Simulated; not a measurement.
Consider the redistribution: `CB(F)O[SiH3]` + `C[Si](C)(F)S` → `CB(S)O[SiH3]` + `C[Si](C)(F)F`.

Calculated with an electronic-structure code (gas phase, PBE0-D4/def2-TZVP geometries, no zero-point term in ΔE). CCSD(T)/CBS is the MP2 limit (def2-TZVPP, def2-QZVPP) plus CCSD(T) − MP2 in def2-TZVPP, frozen cores. DFT in def2-TZVPP. Each species was taken in one conformer, which may not be the lowest.

```csv
level,ΔE (kJ/mol)
ωB97M-V,-11.5
BHLYP,-13.6
```

Q: What does CCSD(T)/CBS give? (Estimate.)

A: the program gave: -16.4 kJ/mol. The listed levels differ from it by 4.9, 2.8 kJ/mol.

Largest T1 diagnostic among the species: 0.012.

In def2-TZVPP, CCSD(T) changes the Hartree–Fock value by −5.7 kJ/mol (the triples alone add −0.9 kJ/mol) and MP2 changes it by −7.3 kJ/mol. At CCSD(T), def2-SVP lies +15.6 kJ/mol from the extrapolated value and def2-TZVPP +1.1 kJ/mol.

CCSD(T)/CBS has its own doubt, a few kJ/mol and more with outer-core shells, so smaller differences from it don't rank the levels.

Wall-clock times of runs on species here (11 to 12 atoms): PBE0-D4/def2-TZVPP single point (4 runs), 2.6 to 3.9 s each; CCSD(T)/def2-TZVPP single point (4 runs), 2.6 to 3.8 min each. They ran on 4 threads of Arm Neoverse V1 or Arm Neoverse V2. The hosts were shared, so the times are rough. The program was a development build.
